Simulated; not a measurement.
Results of a calculation; reference values are marked as such.
Problem. Neutral flerovium, configuration [Rn] 5f14 6d10 7s2 7p2 (a chosen configuration; the ground configuration is not known). Level of theory: scalar-relativistic Kohn-Sham, revPBE, spin-polarised, spherical densities, point nucleus; open shells are filled with parallel spins first (spin-orbit coupling, left out, can overturn this in heavy ions) (a radial shooting solver on a logarithmic mesh with Libxc functionals). Some entries of the table are withheld. Estimate them.

orbital  occ.  eigenvalue (eV)  <r> (bohr)  <1/r> (bohr^-1)
1s up       1        -203922.2    0.009353            203.6
1s down     1        -203922.2    0.009353            203.6
2s up       1        -41928.76     0.03942            47.75
2s down     1        -41928.76     0.03942            47.75
2p up       3        -30720.47     0.04060            32.16
2p down     3        -30720.47     0.04060            32.16
3s up       1        -11278.28      0.1035            16.76
3s down     1        -11278.28      0.1035            16.76
3p up       3        -8304.689      0.1145            12.60
3p down     3        -8304.684      0.1145            12.60
3d up       5        -6637.091      0.1060            11.29
3d down     5        -6637.087      0.1060            11.29
4s up       1        -3252.286      0.2208            7.270
4s down     1        -3252.279      0.2208            7.270
4p up       3        -2294.642      0.2511            5.740
4p down     3        -2294.635      0.2511            5.740
4d up       5        -1660.728      0.2595            5.121
4d down     5        -1660.720      0.2595            5.121
4f up       7        -1081.217      0.2459            4.754
4f down     7        -1081.210      0.2459            4.754
5s up       1        -860.8147      0.4347            3.437
5s down     1        -860.8014      0.4347            3.437
5p up       3        -541.9653      0.5084            2.749
5p down     3        -541.9536      0.5084            2.749
5d up       5        -309.5752      0.5720            2.351
5d down     5        -309.5591      0.5720            2.351
6s up       1        -164.6887      0.8772            1.577
6s down     1        -164.6524      0.8773            1.577
5f up       7         -98.0529      0.6727            1.924
5f down     7         -98.0302      0.6727            1.924
6p up       3         -77.2000       1.106            1.194
6p down     3         -77.1829       1.106            1.194
6d up       5         -17.0121       1.554           0.8343
6d down     5         -16.7975       1.537           0.8417
7s up       1         -15.9713       2.162              (1)
7s down     1         -15.2372       2.131              (2)
7p up       2          -3.5582       3.565           0.3517
7p down     0          -2.3737       3.599           0.3503

Solution. 
(1) 7s up <1/r> (bohr^-1): 0.5933
(2) 7s down <1/r> (bohr^-1): 0.6035

The run behind this took 0.59 s (wall time) on one thread (processor not recorded).
